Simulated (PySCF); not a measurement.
## Structure from NMR data

Molecular formula: C5H9ClOSi2. Simulated spectra:

1H NMR (300 MHz, computed): δ 7.02 (d, 1H), 5.48 (m, 1H), 5.04 (m, 1H), 4.72 (m, 1H), 4.16 (d, 3H), 2.97 (m, 1H), 2.61 (d, 1H).

13C{1H} NMR (computed): δ 160.1 (CH), 100.7 (CH), 88.9 (CH), 83.2 (C), 24.2 (CH).

How the numbers were obtained: geometry: GFN2-xTB, σ from GIAO-PBE0/pcSseg-1, in PySCF (gas phase, relativity neglected, fast rotation and ring inversion assumed for equivalent nuclei, one conformer).

Referencing at the same level of theory: TMS for 1H (σref 31.72), 13C (σref 186.93).

Problem. Choose the structure that fits.
A. C#C/C(=C/[SiH2]OC)[SiH2]Cl
B. [SiH3][C@H](Cl)[SiH2]c1ccco1
C. [SiH3]OC1=C(Cl)C=C[SiH2]C1
D. [SiH3]CO[Si]1(Cl)C=CC=C1
E. C#C/C=C/O[SiH2][C@H]([SiH3])Cl

Solution. E. 

Rings plus π bonds: 3 (no ring in the answer). 5 carbon signals for 5 carbons: no two carbons are equivalent. Carbon types of the structure: 1 × C, 4 × CH, leaving 5 H on heteroatoms. δC 160.1: alkene carbon bearing oxygen; an sp2 carbon further deshielded by the attached heteroatom. δC 100.7: β carbon of an enol-ether or enamine type C=C; the O or N lone pair pushes π density onto this β carbon and shields it. δC 88.9: terminal alkyne carbon; the triple bond shields along its axis, which puts it between sp3 and sp2 carbons. δC 83.2: alkyne carbon; the triple bond shields along its axis, which puts it between sp3 and sp2 carbons. δH 2.61: hydrogen on a terminal alkyne carbon; it lies on the axis of the triple bond, in its shielding cone.

The others: [SiH3][C@H](Cl)[SiH2]c1ccco1 has carbons computed at 153.7, 153.5, 130.1, 117.3, 25.1; [SiH3]CO[Si]1(Cl)C=CC=C1 would give 3 carbon signals, not 5; [SiH3]OC1=C(Cl)C=C[SiH2]C1 would give 5 signals for carbon-bound and other non-exchanging H, not 7; C#C/C(=C/[SiH2]OC)[SiH2]Cl would give 5 signals for carbon-bound and other non-exchanging H, not 7.

Carbons that carry Cl, above all several Cl atoms, come out too deshielded, partly because spin–orbit coupling is missing. Shifts are as computed. Against solution values, carbons near 30 ppm lie about +3 ppm off and those near 130 ppm about +5 ppm; carbons on Cl a further +6 ppm. Of 1211 compounds with measured shifts, 218 miss one by over three times the rms of a fit or turn the order of signals round; such compounds aren't used in these exercises. No couplings were computed; multiplicities are counted from neighbouring protons, with m where these are inequivalent, close in shift, in a saturated or five-membered ring or joined by F or P, and br s for small geminal =CH2 splittings.

Timing: 5 timed runs behind this (PBE0/pcSseg-1 NMR shielding; inputs of 18 atoms) took 76 s to 2.6 min of wall time each (median 1.8 min), on one thread of various Arm Neoverse and Intel Xeon processors. The hosts were shared with other jobs, which can slow a run.
